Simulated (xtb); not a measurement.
xtb input (GFN2-xTB):

```bash
xtb mol.xyz --gfn 2 --sp --chrg -1 --uhf 1
```
mol.xyz:
```
4

Te    -0.01364257     0.01570217    -1.36551830
Te    -0.02506281     0.00587325     1.36543410
H      1.58370894     0.46887769    -1.51907689
H      0.42897095    -1.59079914     1.52345558
```

Output:

```
           -------------------------------------------------
          |                Calculation Setup                |
           -------------------------------------------------

           -------------------------------------------------
          |                 G F N 2 - x T B                 |
           -------------------------------------------------

        Reference                      10.1021/acs.jctc.8b01176
      * Hamiltonian:
        H0-scaling (s, p, d)           1.850000    2.230000    2.230000
        zeta-weighting                 0.500000
      * Dispersion:
        s8                             2.700000
        a1                             0.520000
        a2                             5.000000
        s9                             5.000000
      * Repulsion:
        kExp                           1.500000    1.000000
        rExp                           1.000000
      * Coulomb:
        alpha                          2.000000
        third order                    shell-resolved
        anisotropic                    true
        a3                             3.000000
        a5                             4.000000
        cn-shift                       1.200000
        cn-exp                         4.000000
        max-rad                        5.000000

          ...................................................
          :                      SETUP                      :
          :.................................................:
          :  # basis functions                  22          :
          :  # atomic orbitals                  20          :
          :  # shells                            8          :
          :  # electrons                        15          :
          :  max. iterations                   250          :
          :  Hamiltonian                  GFN2-xTB          :
          :  restarted?                      false          :
          :  GBSA solvation                  false          :
          :  PC potential                    false          :
          :  electronic temp.          300.0000000     K    :
          :  accuracy                    1.0000000          :
          :  -> integral cutoff          0.2500000E+02      :
          :  -> integral neglect         0.1000000E-07      :
          :  -> SCF convergence          0.1000000E-05 Eh   :
          :  -> wf. convergence          0.1000000E-03 e    :
          :  Broyden damping             0.4000000          :
          :  net charge                         -1          :
          :  unpaired electrons                  1          :
          ...................................................

 iter      E             dE          RMSdq      gap      omega  full diag
   1     -7.2512114 -0.725121E+01  0.248E+01    0.63       0.0  T
   2     -7.2955438 -0.443324E-01  0.107E+01    1.01       1.0  T
   3     -7.2964214 -0.877613E-03  0.426E+00    1.11       1.0  T
   4     -7.2966236 -0.202176E-03  0.647E-01    1.09       1.0  T
   5     -7.2966370 -0.133613E-04  0.325E-01    1.09       1.0  T
   6     -7.2966374 -0.485607E-06  0.222E-02    1.09       2.3  T
   7     -7.2966375 -0.153064E-07  0.262E-03    1.09      19.1  T
   8     -7.2966375  0.714946E-08  0.380E-03    1.09      13.2  T
   9     -7.2966375 -0.963094E-08  0.803E-04    1.09      62.3  T
  10     -7.2966375 -0.281206E-10  0.128E-04    1.09     392.0  T

   *** convergence criteria satisfied after 10 iterations ***

         #    Occupation            Energy/Eh            Energy/eV
      -------------------------------------------------------------
         1        2.0000           -0.5078735             -13.8199
         2        2.0000           -0.5051354             -13.7454
         3        2.0000           -0.2036454              -5.5415
         4        2.0000           -0.1997763              -5.4362
         5        2.0000           -0.1125393              -3.0623
         6        2.0000           -0.0683061              -1.8587
         7        2.0000           -0.0680283              -1.8511
         8        1.0000            0.0696952               1.8965 (HOMO)
         9                          0.1096272               2.9831 (LUMO)
        10                          0.1323769               3.6022
        11                          0.2926027               7.9621
        12                          0.3336549               9.0792
        13                          0.3572762               9.7220
       ...                                ...                  ...
        20                          1.2421294              33.8001
      -------------------------------------------------------------
                  HL-Gap            0.0399320 Eh            1.0866 eV
             Fermi-level            0.0452474 Eh            1.2312 eV

 SCC (total)                   0 d,  0 h,  0 min,  0.005 sec
 SCC setup                      ...        0 min,  0.000 sec (  3.014%)
 Dispersion                     ...        0 min,  0.000 sec (  1.154%)
 classical contributions        ...        0 min,  0.000 sec (  0.578%)
 integral evaluation            ...        0 min,  0.001 sec ( 17.894%)
 iterations                     ...        0 min,  0.003 sec ( 55.494%)
 molecular gradient             ...        0 min,  0.001 sec ( 17.318%)
 printout                       ...        0 min,  0.000 sec (  4.072%)

         :::::::::::::::::::::::::::::::::::::::::::::::::::::
         ::                     SUMMARY                     ::
         :::::::::::::::::::::::::::::::::::::::::::::::::::::
         :: total energy              -7.284696443388 Eh    ::
         :: gradient norm              0.136084307303 Eh/a0 ::
         :: HOMO-LUMO gap              1.086606064498 eV    ::
         ::.................................................::
         :: SCC energy                -7.296637343049 Eh    ::
         :: -> isotropic ES            0.132578278709 Eh    ::
         :: -> anisotropic ES         -0.014357698561 Eh    ::
         :: -> anisotropic XC         -0.010056377707 Eh    ::
         :: -> dispersion             -0.004800060042 Eh    ::
         :: repulsion energy           0.011940899662 Eh    ::
         :: add. restraining           0.000000000000 Eh    ::
         :: total charge              -1.000000000000 e     ::
         :::::::::::::::::::::::::::::::::::::::::::::::::::::

           -------------------------------------------------
          |                Property Printout                |
           -------------------------------------------------

    * Orbital Energies and Occupations

         #    Occupation            Energy/Eh            Energy/eV
      -------------------------------------------------------------
         1        2.0000           -0.5078735             -13.8199
         2        2.0000           -0.5051354             -13.7454
         3        2.0000           -0.2036454              -5.5415
         4        2.0000           -0.1997763              -5.4362
         5        2.0000           -0.1125393              -3.0623
         6        2.0000           -0.0683061              -1.8587
         7        2.0000           -0.0680283              -1.8511
         8        1.0000            0.0696952               1.8965 (HOMO)
         9                          0.1096272               2.9831 (LUMO)
        10                          0.1323769               3.6022
        11                          0.2926027               7.9621
        12                          0.3336549               9.0792
        13                          0.3572762               9.7220
        14                          0.3662513               9.9662
        15                          0.3815934              10.3837
Note: The following floating-point exceptions are signalling: IEEE_DENORMAL
normal termination of xtb
        16                          0.3999028              10.8819
        17                          0.4054456              11.0327
        18                          0.6180265              16.8174
        19                          0.9917708              26.9875
        20                          1.2421294              33.8001
      -------------------------------------------------------------
                  HL-Gap            0.0399320 Eh            1.0866 eV
             Fermi-level            0.0452474 Eh            1.2312 eV

     #   Z          covCN         q      C6AA      α(0)
     1  52 Te       1.890    -0.194   437.384    38.654
     2  52 Te       1.890    -0.194   437.384    38.654
     3   1 H        0.947    -0.306    23.553     7.587
     4   1 H        0.947    -0.306    23.553     7.587

 Mol. C6AA /au·bohr⁶  :       2647.785755
 Mol. C8AA /au·bohr⁸  :     206895.429885
 Mol. α(0) /au        :         92.482350

Wiberg/Mayer (AO) data.
largest (>0.10) Wiberg bond orders for each atom

 ---------------------------------------------------------------------------
     #   Z sym  total        # sym  WBO       # sym  WBO       # sym  WBO
 ---------------------------------------------------------------------------
     1  52 Te   1.555 --     3 H    0.895     2 Te   0.648
     2  52 Te   1.555 --     4 H    0.895     1 Te   0.648
     3   1 H    0.906 --     1 Te   0.895
     4   1 H    0.906 --     2 Te   0.895
 ---------------------------------------------------------------------------

Topologies differ in total number of bonds
Writing topology from bond orders to xtbtopo.mol

molecular dipole:
                 x           y           z       tot (Debye)
 q only:       -1.149       0.640      -0.002
   full:       -0.634       0.354      -0.001       1.846
molecular quadrupole (traceless):
                xx          xy          yy          xz          yz          zz
 q only:        2.382      -0.098       2.287       2.886       5.150      -4.669
  q+dip:        7.559      -0.074       7.489       2.366       4.157     -15.047
   full:        6.780      -0.046       6.740       1.950       3.419     -13.520

           -------------------------------------------------
          | TOTAL ENERGY               -7.284696443388 Eh   |
          | GRADIENT NORM               0.136084307303 Eh/α |
          | HOMO-LUMO GAP               1.086606064498 eV   |
           -------------------------------------------------

------------------------------------------------------------------------
------------------------------------------------------------------------
 total:
 SCF:
```
